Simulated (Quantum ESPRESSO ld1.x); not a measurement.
Results of a calculation; reference values are marked as such.
The manganese ion Mn4+, 21 electrons, occupied as [Ar] 3d3.

Code: ld1.x of Quantum ESPRESSO 7.5. Model: non-relativistic Kohn-Sham, LDA (Slater exchange, Perdew-Wang correlation), spin-polarised, spherical densities, point nucleus; open shells are filled with parallel spins first.

Energy parts (Ry):
total: -2289.0959
kinetic: 2286.4455
electron-nucleus: -5354.1972
Hartree: 874.2767
exchange-correlation: -95.6210

Orbitals (lengths in bohr, moments of r in powers of bohr; <r^-3> diverges for s and p1/2; r(90%) holds 90 % of the orbital's charge):
| orbital | occ. | eigenvalue (Ry) | <r^-3> | <r> | r(90%) |
|---|---|---|---|---|---|
| 1s up | 1 | -471.724 | - | 0.06168 | 0.110 |
| 1s down | 1 | -471.723 | - | 0.06167 | 0.110 |
| 2s up | 1 | -58.2073 | - | 0.2833 | 0.439 |
| 2s down | 1 | -58.0708 | - | 0.2829 | 0.438 |
| 2p up | 3 | -50.5843 | 403.0 | 0.2488 | 0.408 |
| 2p down | 3 | -50.4800 | 404.3 | 0.2483 | 0.407 |
| 3s up | 1 | -10.4238 | - | 0.8411 | 1.25 |
| 3s down | 1 | -10.1496 | - | 0.8444 | 1.26 |
| 3p up | 3 | -8.21378 | 53.78 | 0.8722 | 1.33 |
| 3p down | 3 | -7.94518 | 52.95 | 0.8774 | 1.34 |
| 3d up | 3 | -4.61362 | 5.481 | 0.9557 | 1.57 |
| 3d down | 0 | -4.35264 | 5.344 | 0.9737 | 1.60 |
| 4s up | 0 | -3.10943 | - | 2.127 | 3.06 |
| 4s down | 0 | -3.01023 | - | 2.168 | 3.12 |
| 4p up | 0 | -2.53972 | 9.041 | 2.347 | 3.40 |
| 4p down | 0 | -2.45764 | 8.482 | 2.402 | 3.49 |

The highest occupied level is 3d up at -62.772 eV. Virial ratio -V/T = 2.00116. Summed over all electrons, <r^2> = 11.02 bohr^2, which gives a Langevin (diamagnetic) susceptibility term of -8.73 x 10^-6 cm^3/mol. Spin moment in Bohr magnetons: 3. The density falls to 0.001 e/bohr^3 at r = 2.51 bohr. For comparison, the ionisation energy in NIST's Atomic Spectra Database is 72.4 eV (semi-empirical). In exact Kohn-Sham theory the highest level is minus the ionisation energy, but local and semilocal functionals leave it too shallow, through self-interaction and a potential that decays too fast; potentials with the right tail come closer.

The run behind this took 0.61 s (wall time) on one thread (processor not recorded).
